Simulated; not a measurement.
Steps of a relaxation of `C[SiH2][SiH2][SiH2]F` with RKS PBE-D4/def2-SVP.

```sh
$ dft run in.yaml --threads 2 --pin off --events-out ev --progress --plain --max-ram 22528MiB --backend cpu
```

```yaml
crystal:
  periodic: [false, false, false]
  atoms:
    - {symbol: C, position_ang: [-1.345500, 1.151200, 1.067000]}
    - {symbol: Si, position_ang: [0.255900, 0.439700, 1.372500]}
    - {symbol: Si, position_ang: [0.552700, -1.379800, -0.003100]}
    - {symbol: Si, position_ang: [0.756200, -0.513800, -2.119800]}
    - {symbol: F, position_ang: [-0.669500, 0.260300, -2.473500]}
    - {symbol: H, position_ang: [-1.569400, 2.062500, 1.720200]}
    - {symbol: H, position_ang: [-2.174900, 0.478800, 1.225900]}
    - {symbol: H, position_ang: [-1.442100, 1.579700, 0.020900]}
    - {symbol: H, position_ang: [0.349200, 0.034500, 2.838400]}
    - {symbol: H, position_ang: [1.337500, 1.443900, 1.164700]}
    - {symbol: H, position_ang: [-0.542500, -2.357200, 0.192500]}
    - {symbol: H, position_ang: [1.875700, -2.070600, 0.383900]}
    - {symbol: H, position_ang: [1.775400, 0.444500, -2.264800]}
    - {symbol: H, position_ang: [0.828300, -1.602800, -3.095900]}
basis:
  gaussian: {orbitals: def2-SVP}
hamiltonian: {xc: pbe, dispersion: d4}
relax: {f_tol: 0.03, max_steps: 200}
```

Positions (Å) and forces (eV/Å) along the path, 9 of 15 steps:

```xyz
14
step=1 energy=-27507.6663 eV
C    -1.345    1.151    1.067   -1.937    3.137   -0.781
Si    0.256    0.440    1.373    1.619   -0.722    1.332
Si    0.553   -1.380   -0.003    1.125   -0.321    0.583
Si    0.756   -0.514   -2.120   -2.096   -0.867   -0.107
F    -0.669    0.260   -2.474    0.080    0.076    0.178
H    -1.569    2.062    1.720    0.336   -0.784   -0.325
H    -2.175    0.479    1.226   -0.698   -0.748    0.063
H    -1.442    1.580    0.021    0.095   -0.545    0.504
H     0.349    0.035    2.838    0.047   -0.038   -0.200
H     1.337    1.444    1.165    0.279    0.164   -0.168
H    -0.542   -2.357    0.193   -0.365   -0.273   -0.128
H     1.876   -2.071    0.384   -0.388    0.169   -0.206
H     1.775    0.445   -2.265    1.600    1.247   -0.139
H     0.828   -1.603   -3.096    0.303   -0.494   -0.606
14
step=2 energy=-27507.9994 eV
C    -1.402    1.212    1.091   -1.087    1.192   -0.487
Si    0.227    0.466    1.478    1.024   -0.395    0.156
Si    0.642   -1.345    0.039    0.028   -0.372   -0.120
Si    0.716   -0.611   -2.192   -0.714    0.343    0.383
F    -0.667    0.301   -2.410    0.314   -0.298   -0.008
H    -1.608    2.123    1.710    0.147   -0.287   -0.140
H    -2.242    0.522    1.263   -0.145   -0.264    0.062
H    -1.468    1.536    0.018    0.133   -0.218    0.353
H     0.335    0.032    2.926   -0.019    0.009   -0.131
H     1.346    1.436    1.197    0.007    0.076    0.079
H    -0.487   -2.337    0.110   -0.040   -0.137    0.122
H     1.946   -2.063    0.346   -0.152    0.080   -0.005
H     1.849    0.327   -2.258    0.535    0.352   -0.263
H     0.800   -1.629   -3.290   -0.030   -0.079   -0.001
14
step=5 energy=-27508.1123 eV
C    -1.427    1.211    1.036   -0.003   -0.017   -0.001
Si    0.252    0.448    1.469    0.003    0.009   -0.004
Si    0.645   -1.394    0.056   -0.003    0.012   -0.017
Si    0.705   -0.537   -2.133    0.040    0.008   -0.021
F    -0.636    0.413   -2.318   -0.063    0.025    0.028
H    -1.591    2.158    1.588    0.003    0.002    0.002
H    -2.246    0.510    1.293   -0.003    0.003    0.000
H    -1.478    1.415   -0.052    0.005   -0.004   -0.019
H     0.315    0.028    2.915   -0.004    0.002    0.008
H     1.368    1.435    1.226   -0.006   -0.003    0.006
H    -0.464   -2.411    0.162    0.003   -0.006    0.005
H     1.956   -2.081    0.348    0.004    0.001   -0.004
H     1.904    0.349   -2.338    0.046   -0.005    0.014
H     0.685   -1.573   -3.224   -0.022   -0.026    0.003
14
step=7 energy=-27508.1172 eV
C    -1.432    1.191    0.999    0.077   -0.043    0.022
Si    0.245    0.447    1.478   -0.026    0.029   -0.017
Si    0.675   -1.390    0.067    0.009   -0.005   -0.001
Si    0.691   -0.521   -2.121    0.018   -0.033   -0.064
F    -0.573    0.548   -2.220    0.037   -0.023   -0.009
H    -1.608    2.147    1.530   -0.018    0.016    0.002
H    -2.244    0.485    1.265   -0.040    0.004   -0.006
H    -1.465    1.366   -0.094   -0.007    0.010    0.006
H     0.270    0.033    2.928    0.010   -0.007   -0.009
H     1.360    1.441    1.262   -0.009   -0.003    0.002
H    -0.409   -2.432    0.190    0.003   -0.003   -0.001
H     2.006   -2.048    0.338   -0.013    0.008   -0.004
H     1.962    0.251   -2.379   -0.053   -0.036   -0.006
H     0.505   -1.548   -3.215    0.011    0.085    0.084
14
step=9 energy=-27508.1196 eV
C    -1.443    1.187    1.009   -0.001   -0.006   -0.003
Si    0.238    0.452    1.474    0.001    0.003    0.003
Si    0.681   -1.385    0.066    0.006   -0.002   -0.001
Si    0.701   -0.527   -2.125    0.009   -0.001   -0.001
F    -0.523    0.585   -2.209   -0.010    0.016   -0.008
H    -1.630    2.132    1.557   -0.001    0.003    0.001
H    -2.258    0.476    1.250   -0.001    0.000    0.000
H    -1.470    1.388   -0.081   -0.004    0.004    0.002
H     0.280    0.029    2.920    0.003   -0.001    0.001
H     1.343    1.455    1.255   -0.004   -0.002   -0.001
H    -0.395   -2.435    0.187    0.000    0.000    0.003
H     2.014   -2.032    0.346    0.003   -0.002    0.004
H     1.990    0.195   -2.416    0.002   -0.007    0.000
H     0.459   -1.548   -3.203   -0.003   -0.004   -0.004
14
step=10 energy=-27508.1202 eV
C    -1.457    1.179    1.014   -0.029   -0.004   -0.010
Si    0.231    0.455    1.470    0.023   -0.004    0.002
Si    0.691   -1.379    0.064   -0.026    0.011    0.022
Si    0.707   -0.528   -2.130   -0.011    0.048   -0.020
F    -0.458    0.651   -2.202    0.062   -0.058    0.008
H    -1.656    2.114    1.576    0.005   -0.006   -0.003
H    -2.270    0.458    1.239    0.021    0.006    0.001
H    -1.481    1.399   -0.072   -0.003    0.002    0.007
H     0.287    0.027    2.914   -0.005    0.006    0.005
H     1.324    1.471    1.248   -0.004    0.000    0.002
H    -0.377   -2.437    0.199    0.003    0.001   -0.011
H     2.028   -2.014    0.351    0.009    0.000   -0.002
H     2.031    0.120   -2.449   -0.044   -0.017    0.005
H     0.388   -1.545   -3.192   -0.001    0.016   -0.005
14
step=11 energy=-27508.1201 eV rejected
C    -1.462    1.174    1.017   -0.033    0.004   -0.010
Si    0.230    0.460    1.472   -0.009    0.010   -0.007
Si    0.690   -1.375    0.067    0.008   -0.025   -0.019
Si    0.711   -0.537   -2.132   -0.019    0.107   -0.014
F    -0.427    0.671   -2.189    0.060   -0.063   -0.008
H    -1.667    2.107    1.582    0.005   -0.009   -0.004
H    -2.271    0.448    1.239    0.023    0.007    0.002
H    -1.486    1.398   -0.068    0.000   -0.001    0.009
H     0.289    0.038    2.918    0.000   -0.005   -0.002
H     1.315    1.484    1.248    0.003   -0.011   -0.004
H    -0.373   -2.440    0.188    0.001    0.008    0.020
H     2.030   -2.004    0.350    0.003   -0.010    0.009
H     2.046    0.083   -2.462   -0.040   -0.019    0.004
H     0.360   -1.538   -3.201    0.000    0.008    0.023
14
step=13 energy=-27508.1208 eV
C    -1.464    1.171    1.016   -0.011   -0.002   -0.009
Si    0.231    0.462    1.468   -0.008    0.002    0.000
Si    0.691   -1.376    0.067    0.002   -0.011   -0.008
Si    0.714   -0.531   -2.130   -0.007    0.033   -0.001
F    -0.418    0.678   -2.187    0.017   -0.017   -0.001
H    -1.669    2.104    1.581    0.001   -0.002   -0.001
H    -2.269    0.443    1.243    0.013    0.003    0.002
H    -1.492    1.393   -0.069    0.000    0.000    0.006
H     0.293    0.040    2.914    0.000    0.001    0.002
H     1.316    1.484    1.240    0.000   -0.004   -0.002
H    -0.377   -2.434    0.190   -0.001    0.004    0.010
H     2.027   -2.012    0.357    0.001   -0.001    0.001
H     2.048    0.082   -2.465   -0.006   -0.005   -0.001
H     0.356   -1.534   -3.194   -0.001    0.000    0.002
14
step=15 energy=-27508.1211 eV
C    -1.473    1.162    1.017    0.003   -0.004   -0.003
Si    0.230    0.467    1.463   -0.009    0.007   -0.002
Si    0.695   -1.374    0.067    0.002   -0.009   -0.002
Si    0.720   -0.529   -2.130   -0.013    0.022   -0.010
F    -0.370    0.719   -2.173    0.020   -0.024    0.000
H    -1.684    2.091    1.583   -0.001    0.000    0.000
H    -2.269    0.424    1.246    0.004    0.002    0.001
H    -1.506    1.386   -0.068    0.001    0.000    0.003
H     0.300    0.052    2.911    0.001    0.000   -0.001
H     1.307    1.495    1.227    0.000   -0.002   -0.001
H    -0.376   -2.429    0.196    0.001    0.001    0.003
H     2.029   -2.012    0.362   -0.002    0.001   -0.001
H     2.071    0.038   -2.482   -0.009   -0.004    0.002
H     0.314   -1.519   -3.191    0.003    0.012    0.013
```

Run time 45 s (2 threads of an AMD EPYC 7R13 on a shared host); peak host memory 0.23 GiB.
